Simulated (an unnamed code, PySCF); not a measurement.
Series B-XY, Y = amino, computed as singlets and as triplets. Gas-phase values, no solvent. One relaxed conformer stands for each flexible species; it need not be the lowest. Strings in code marks are SMILES.

Quantity: adiabatic spin-state energy, in kcal/mol. The restricted reference of `N[B-][SiH3]` and `N[B-]C=O` is unstable towards unrestricted orbitals. Levels without diffuse functions put anions too high.

Level 1: frozen-core SC-NEVPT2@CASSCF(6e,6o)/aug-cc-pVTZ // PBE0-D3(BJ)/def2-TZVPD (unnamed code)
Level 2: LDA/aug-cc-pVTZ // PBE0-D3(BJ)/def2-TZVPD (unnamed code)
Level 3: PBE0-D3(BJ)/def2-TZVPD (PySCF)
Level 4: B3LYP/6-31G* // PBE0-D3(BJ)/def2-TZVPD (PySCF)

| species | level 1 | level 2 | level 3 | level 4 |
|---|---|---|---|---|
| `N[B-]C=O`: multiplicity 3 minus multiplicity 1 | [?] | 16.5 | 10.8 | [?] |
| `N[B-][SiH3]`: multiplicity 3 minus multiplicity 1 | 14.9 | 18.9 | 13.3 | [?] |
| `[C-]#[N+][B-]N`: multiplicity 3 minus multiplicity 1 | 19.6 | 26.7 | 22.8 | 20.1 |

Question: Some entries are withheld; supply them.

Answer: 
- `N[B-]C=O`: multiplicity 3 minus multiplicity 1, level 1: 8.41
- `N[B-]C=O`: multiplicity 3 minus multiplicity 1, level 4: 10.1
- `N[B-][SiH3]`: multiplicity 3 minus multiplicity 1, level 4: 11.9
